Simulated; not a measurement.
All-electron atom: Ho11+ in [Kr] 4d10 4f7 5s2 5p1 (not the ground configuration). Method: scalar-relativistic Kohn-Sham, LDA (Slater exchange, Perdew-Wang correlation), spin-polarised, spherical densities, finite nucleus; open shells are filled with parallel spins first (spin-orbit coupling, left out, can overturn this in heavy ions); Fermi nuclear charge, rms radius 5.2022 fm; computed with a radial shooting solver on a logarithmic mesh with Libxc functionals.

Normalised radial functions P(r) = r R(r), r in bohr:

```
   r/bohr * 4p down, o 5s down (the largest magnitude, 1.46, reaches the edge; | marks zero, & curves that meet)
 0.003309                             *  o
 0.004976                             |* o
 0.007483                             | * o
  0.01116                             |  *o
  0.01679                             | o  *
  0.02525                             o        *
  0.03796                         o   |          *
  0.05664                       o     |         *
  0.08517                          o  | *
   0.1281                 *           |    o
   0.1926             *               |       o
   0.2896                         o   |   *
   0.4321                 o           |                          *
   0.6498                             |   o                   *
   0.9771                             |       *            o
    1.469                             |*            o
    2.192                             *  o
    3.297                             &
```

4p down: eigenvalue -507.20 eV, 2 radial nodes at r = 0.0903, 0.272 bohr, <r> = 0.544 bohr, 90 % of the charge inside 0.789 bohr. 5s down: eigenvalue -223.93 eV, 4 radial nodes at r = 0.0251, 0.0994, 0.259, 0.604 bohr, <r> = 1.11 bohr, 90 % of the charge inside 1.56 bohr.

Cost: the run behind this took 0.3 s (wall time) on one thread (processor not recorded).
